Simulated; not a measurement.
Reactions of AlFH2OS (`[OH][Al]([F])[SH]`).

Gas-phase electronic energies from the program, PBE0-D4/def2-TZVP geometries. CBS: MP2 limit from def2 TZ/QZ plus the TZ coupled-cluster correction, frozen cores. This one scheme is used for every species, atoms too. Functionals use def2-TZVPP. No spin–orbit coupling; open shells (•) take unrestricted orbitals. Spin–orbit coupling would lower the free atoms: a little for Al, F, O, S. For Br outer-core shells are correlated without core-valence functions, so the limit isn't a true one: a few kJ/mol of doubt a bond, and 10 to 20 or more in all where bonds break to atoms. Scalar relativity is left out up to krypton. One conformer a species, not always the lowest. Close contacts that the SMILES don't draw, and that count in the energies: S···B 2.15 Å in `CBCS`.

```tsv
reaction	MP2/CBS(def2) (eV)	PBE-D4 (eV)	ωB97M-V (eV)	CCSD(T)/CBS(def2) (eV)
`[OH][Al]([F])[SH]` + silanol → `[OH][Al]([SH])[O][SiH3]` + H–F	0.20	0.27	0.25	0.21
`[OH][Al]([F])[SH]` + H₂ → `[OH][AlH][SH]` + H–F	1.73	1.61	1.67	1.67
`[OH][Al]([F])[SH]` + `N[SiH2][SiH](F)Br` → `[OH][Al]([F])[Br]` + `N[SiH2][SiH](F)S`	-0.15	-0.17	-0.15	-0.14
`[OH][Al]([F])[SH]` + H₂S → `[OH][Al]([SH])[SH]` + H–F	0.68	0.65	0.75	0.71
`[OH][Al]([F])[SH]` + `C[BH][AlH][F]` → `[OH][Al]([SH])[AlH][F]` + `CBF`	-0.11	-0.32	-0.16	-0.16
`[OH][Al]([F])[SH]` → Al• + F• + 2 H• + O• + S•	24.14	23.27	23.15	23.28
`[OH][Al]([F])[SH]` + HCl → `[OH][Al]([F])[Cl]` + H₂S	-0.50	-0.43	-0.50	-0.49
`[OH][Al]([F])[SH]` + `N=CCS` → `N=[CH][Al]([F])[SH]` + `OCS`	2.29	2.02	2.11	2.18
`[OH][Al]([F])[SH]` + CH₃NH₂ → `C[NH][Al]([OH])[SH]` + H–F	0.95	0.95	1.00	0.97
`[OH][Al]([F])[SH]` + `CBCC` → `[CH3][Al]([OH])[F]` + `CBCS`	0.84	0.72	0.85	0.89
```

Largest T1 diagnostic: 0.018, for Al•.

Wall-clock times of runs on species here (2 to 13 atoms): PBE-D4/def2-TZVPP single point (24 runs), 0.1 to 5.5 s each; B97M-V/def2-TZVPP single point (22 runs), 0.15 to 33 s each; PBE0-D4/def2-TZVP relaxation (24 runs), 0.15 to 65 s each; PBE0-D4/def2-TZVP vibrational analysis (22 runs), 0.15 s to 10 min each. They ran on 2 to 4 threads of various AMD EPYC, Arm Neoverse and Intel Xeon processors (where recorded). Some hosts were shared, and the program was a development build.
